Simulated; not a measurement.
def2 core potentials replace the inner electrons of Sb.

Species: C$_{3}$H$_{9}$O$_{2}$Sb, SMILES `C[CH]([Sb]([OH])[OH])C` (charge 0, multiplicity 1), formula C$_{3}$H$_{9}$O$_{2}$Sb.

Question: How many basis functions does the program with frozen-core CCSD(T)/def2-TZVPP // B3LYP-D3(BJ)/def2-SVP use, how many core orbitals are frozen, and how many electrons are correlated?

Answer: 331 basis functions and 9 frozen orbitals, which leaves 48 correlated electrons (filled d shells below the valence shell are correlated). Core time is roughly one hour.
